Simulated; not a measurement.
Species: U2+. Configuration: [Rn] 5f4.

All-electron calculation, Dirac Kohn-Sham, PBE, spin-unpolarised, spherical densities, finite nucleus; open shells are shared between the two j in proportion to 2j + 1; Fermi nuclear charge, rms radius 5.8571 fm. Program: a radial shooting solver on a logarithmic mesh with Libxc functionals.

Energy parts (hartree):
part                       energy
total                 -28064.2084
kinetic                34314.6794
electron-nucleus      -72342.6271
Hartree                10442.0427
exchange-correlation    -478.3034

Orbitals (lengths in bohr, moments of r in powers of bohr):
\begin{tabular}{lrrrrr}
orbital & occ. & eigenvalue (hartree) & <r> & <r^4> & <r^2> \\ \hline
1s1/2 & 2 & -4250.232 & 0.01366 & 1.964e-07 & 0.0002621 \\
2s1/2 & 2 & -794.1136 & 0.05655 & 0.00002664 & 0.003861 \\
2p1/2 & 2 & -766.5848 & 0.04577 & 0.00001520 & 0.002657 \\
2p3/2 & 4 & -625.9549 & 0.05599 & 0.00002871 & 0.003822 \\
3s1/2 & 2 & -200.6925 & 0.1472 & 0.0009472 & 0.02497 \\
3p1/2 & 2 & -187.9870 & 0.1382 & 0.0008020 & 0.02241 \\
3p3/2 & 4 & -155.5872 & 0.1566 & 0.001275 & 0.02853 \\
3d3/2 & 4 & -135.1543 & 0.1351 & 0.0008070 & 0.02141 \\
3d5/2 & 6 & -128.5779 & 0.1405 & 0.0009216 & 0.02304 \\
4s1/2 & 2 & -51.36383 & 0.3201 & 0.01924 & 0.1158 \\
4p1/2 & 2 & -45.60226 & 0.3183 & 0.01957 & 0.1155 \\
4p3/2 & 4 & -37.15698 & 0.3548 & 0.02983 & 0.1430 \\
4d3/2 & 4 & -27.89720 & 0.3516 & 0.03136 & 0.1425 \\
4d5/2 & 6 & -26.34327 & 0.3626 & 0.03524 & 0.1513 \\
4f5/2 & 6 & -14.17648 & 0.3521 & 0.03778 & 0.1453 \\
4f7/2 & 8 & -13.77176 & 0.3575 & 0.03999 & 0.1496 \\
5s1/2 & 2 & -11.64699 & 0.6684 & 0.3502 & 0.4996 \\
5p1/2 & 2 & -9.40722 & 0.6954 & 0.4216 & 0.5431 \\
5p3/2 & 4 & -7.41485 & 0.7748 & 0.6504 & 0.6739 \\
5d3/2 & 4 & -4.12378 & 0.8705 & 1.127 & 0.8613 \\
5d5/2 & 6 & -3.82950 & 0.8991 & 1.286 & 0.9190 \\
6s1/2 & 2 & -2.12214 & 1.489 & 8.834 & 2.478 \\
6p1/2 & 2 & -1.48688 & 1.670 & 14.58 & 3.133 \\
6p3/2 & 4 & -1.17341 & 1.908 & 25.01 & 4.092 \\
5f5/2 & 1.71429 & -0.50327 & 1.521 & 19.77 & 2.906 \\
5f7/2 & 2.28571 & -0.47488 & 1.574 & 23.26 & 3.128 \\
\end{tabular}

The highest occupied level is 5f7/2 at -12.922 eV. The density falls to 0.001 e/bohr^3 at r = 3.86 bohr.

The run behind this took 0.21 s of wall time on one thread (processor not recorded).
